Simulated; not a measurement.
`C[SiH](N)[AlH2]` + `[SbH3]` → `C[SiH]([AlH2])[SbH2]` + NH₃  (formal exchange of groups at the Si–N bond)

Gas-phase electronic energies from the program, PBE0-D4/def2-TZVP geometries. CBS: MP2 limit from def2 TZ/QZ plus the TZ coupled-cluster correction, frozen cores. This one scheme is used for every species. DFT in def2-TZVPP. def2 core potentials past Kr. For Sb outer-core shells are correlated without core-valence functions, which leaves a few kJ/mol of doubt a bond. One conformer a species, not always the lowest.

`C[SiH](N)[AlH2]`:

```xyz
12

C    -1.156    0.192   -1.283
Si   -0.154    0.417    0.299
N    -0.661   -0.557    1.637
Al    2.247   -0.021   -0.030
H    -1.072   -0.825   -1.674
H    -2.215    0.396   -1.100
H    -0.813    0.884   -2.058
H    -0.368    1.839    0.714
H    -0.341   -1.508    1.722
H    -1.575   -0.447    2.046
H     3.199    0.992   -0.808
H     2.908   -1.360    0.533
```

`[SbH3]`:

Cartesian coordinates in Å:
```
Sb -0.228 -0.165 0.664
H -0.755 -0.952 -0.757
H 1.400 -0.250 0.158
H -0.418 1.368 -0.065
```

`C[SiH]([AlH2])[SbH2]`:

Z-matrix (Å, degrees):
```
C
Si 1 1.882
H 1 1.091 2 112.0
H 1 1.091 2 110.3 3 121.2
H 1 1.093 2 109.6 3 -119.9
Al 2 2.407 1 125.1 3 -149.5
Sb 2 2.629 1 109.4 3 -62.0
H 2 1.490 1 110.8 3 52.7
H 6 1.589 2 117.8 1 -164.9
H 6 1.588 2 118.7 1 13.2
H 7 1.710 2 90.0 1 -37.5
H 7 1.766 2 87.5 1 -126.5
```

NH₃:

Cartesian coordinates in Å:
```
N 0.084 0.110 0.245
H -0.470 0.766 -0.292
H 0.870 -0.159 -0.334
H -0.484 -0.717 0.380
```

CCSD(T)/CBS gives -29.7 kJ/mol.

(1) Another level gave -14.8 kJ/mol. Which?
A. PBE-D4/def2-TZVPP
B. r2SCAN-D4/def2-TZVPP
C. CCSD(T)/def2-TZVPP
D. SCS-MP2/def2-TZVPP

Largest T1 diagnostic among the species: 0.014.

Results:

(1) D. SCS-MP2/def2-TZVPP -14.8, PBE-D4 -42.8, r2SCAN-D4 -31.5, CCSD(T)/def2-TZVPP -20.2 kJ/mol.

The D4 term adds −10.6 kJ/mol with B3LYP and −5.8 kJ/mol with PBE0; it sums over pairs of atoms, weighted by their polarisabilities, and B3LYP, whose exchange is more repulsive, gets the larger term. In def2-TZVPP, CCSD(T) changes the Hartree–Fock value by −42.2 kJ/mol (the triples alone add −8.3 kJ/mol) and MP2 changes it by −49.8 kJ/mol.

B3LYP here is the variant with VWN-RPA as its local correlation; programs differ in this.

CCSD(T)/CBS has its own doubt, a few kJ/mol and more with outer-core shells, so smaller differences from it don't rank the levels.

Wall times of runs on species here (4 to 12 atoms): PBE0-D4/def2-TZVPP single point (4 runs), 0.35 to 5 s each; PBE-D4/def2-TZVPP single point (4 runs), 0.4 to 4 s each; r2SCAN-D4/def2-TZVPP single point (4 runs), 0.75 to 6.5 s each; PBE0-D4/def2-TZVP vibrational analysis (3 runs), 3.5 s to 4 min each; PBE0-D4/def2-TZVP relaxation (4 runs), 1.9 s to 2.9 min each; CCSD(T)/def2-TZVPP single point (4 runs), 1.6 s to 3.1 min each. They ran on 2 to 4 threads of various AMD EPYC and Arm Neoverse processors (where recorded). Some hosts were shared, so the times are rough. The program was a development build.
